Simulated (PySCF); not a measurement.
C6H4F2.
Numbering: `[F:1][c:2]1[cH:3][cH:4][cH:5][cH:6][c:7]1[F:8]` (hydrogens: H9 on C3; H10 on C4; H11 on C5; H12 on C6)

The same species was optimised twice, with GFN2-xTB and with PBE0-D3(BJ)/def2-SVP (PySCF), and the same property calculations (PySCF, gas phase) were run on both structures.

```json
{"coordinate": "C7–F8 (Å)", "GFN2-xTB": "1.344", "PBE0-D3(BJ)/def2-SVP": "1.327", "change": "-0.017"}
{"coordinate": "F1–C2 (Å)", "GFN2-xTB": "1.344", "PBE0-D3(BJ)/def2-SVP": "1.327", "change": "-0.017"}
{"coordinate": "C5–C6 (Å)", "GFN2-xTB": "1.384", "PBE0-D3(BJ)/def2-SVP": "1.395", "change": "+0.011"}
{"coordinate": "C3–C4 (Å)", "GFN2-xTB": "1.384", "PBE0-D3(BJ)/def2-SVP": "1.395", "change": "+0.011"}
{"coordinate": "C4–C5 (Å)", "GFN2-xTB": "1.385", "PBE0-D3(BJ)/def2-SVP": "1.393", "change": "+0.008"}
{"coordinate": "C2–C7 (Å)", "GFN2-xTB": "1.389", "PBE0-D3(BJ)/def2-SVP": "1.396", "change": "+0.007"}
{"coordinate": "C2–C3 (Å)", "GFN2-xTB": "1.383", "PBE0-D3(BJ)/def2-SVP": "1.387", "change": "+0.004"}
{"coordinate": "C6–C7 (Å)", "GFN2-xTB": "1.383", "PBE0-D3(BJ)/def2-SVP": "1.387", "change": "+0.004"}
{"coordinate": "C2–C7–F8 (°)", "GFN2-xTB": "120.2", "PBE0-D3(BJ)/def2-SVP": "119.0", "change": "-1.2"}
{"coordinate": "F1–C2–C3 (°)", "GFN2-xTB": "119.6", "PBE0-D3(BJ)/def2-SVP": "120.8", "change": "+1.2"}
{"coordinate": "F1–C2–C7 (°)", "GFN2-xTB": "120.2", "PBE0-D3(BJ)/def2-SVP": "119.0", "change": "-1.2"}
{"coordinate": "C6–C7–F8 (°)", "GFN2-xTB": "119.5", "PBE0-D3(BJ)/def2-SVP": "120.7", "change": "+1.2"}
{"coordinate": "C4–C5–C6 (°)", "GFN2-xTB": "120.3", "PBE0-D3(BJ)/def2-SVP": "120.1", "change": "-0.2"}
{"coordinate": "C2–C3–C4 (°)", "GFN2-xTB": "119.4", "PBE0-D3(BJ)/def2-SVP": "119.6", "change": "+0.2"}
{"coordinate": "C3–C4–C5 (°)", "GFN2-xTB": "120.3", "PBE0-D3(BJ)/def2-SVP": "120.2", "change": "-0.1"}
{"coordinate": "C5–C6–C7 (°)", "GFN2-xTB": "119.4", "PBE0-D3(BJ)/def2-SVP": "119.6", "change": "+0.2"}
```

Rotational constants: A = 3234, B = 2247, C = 1326 MHz (GFN2-xTB) against A = 3279, B = 2231, C = 1327 MHz (PBE0-D3(BJ)/def2-SVP). Point groups within 0.08 Å: C2v and C2v.

On the GFN2-xTB structure: HOMO (eV) -7.42 [PBE0/pcSseg-1]; LUMO (eV) -0.67 [PBE0/pcSseg-1]; dipole (D) 2.59 [PBE0/pcSseg-1]; GIAO shielding of F1/F8 (mean) (ppm) 314.3 [PBE0/pcSseg-1]; GIAO shielding of C2/C7 (mean) (ppm) 26.2 [PBE0/pcSseg-1]; GIAO shielding of C3/C6 (mean) (ppm) 62.4 [PBE0/pcSseg-1]; GIAO shielding of C4/C5 (mean) (ppm) 57.2 [PBE0/pcSseg-1].

**Question.** What do these properties become on the PBE0-D3(BJ)/def2-SVP structure?

**Answer.** 
```tsv
property	level	on GFN2-xTB	on PBE0-D3(BJ)/def2-SVP	change
HOMO (eV)	PBE0/pcSseg-1	-7.42	-7.33	+0.09
LUMO (eV)	PBE0/pcSseg-1	-0.67	-0.65	+0.02
dipole (D)	PBE0/pcSseg-1	2.59	2.41	-0.18
energy, GFN2-xTB geometry as zero (kcal/mol)	PBE0/pcSseg-1	0.0	-0.2	-0.2
GIAO shielding of F1/F8 (mean) (ppm)	PBE0/pcSseg-1	314.3	316.7	+2.4
GIAO shielding of C2/C7 (mean) (ppm)	PBE0/pcSseg-1	26.2	25.9	-0.3
GIAO shielding of C3/C6 (mean) (ppm)	PBE0/pcSseg-1	62.4	61.5	-0.9
GIAO shielding of C4/C5 (mean) (ppm)	PBE0/pcSseg-1	57.2	55.3	-1.9
```

The heavy atoms differ by 0.017 Å rms after alignment. Among bonds between heavy atoms F1–C2 and C7–F8 change most and about equally (-0.017 Å). Changes are differences of the printed values. Neither structure is proved a minimum here.

Wall-clock times with 12 atoms in the input: PBE0/pcSseg-1 NMR shielding (2 runs), 12 to 19 s each; PBE0-D3(BJ)/def2-SVP geometry optimisation, 24 s. They ran on one thread (processor not recorded). The times give a sense of scale, and aren't a controlled comparison.
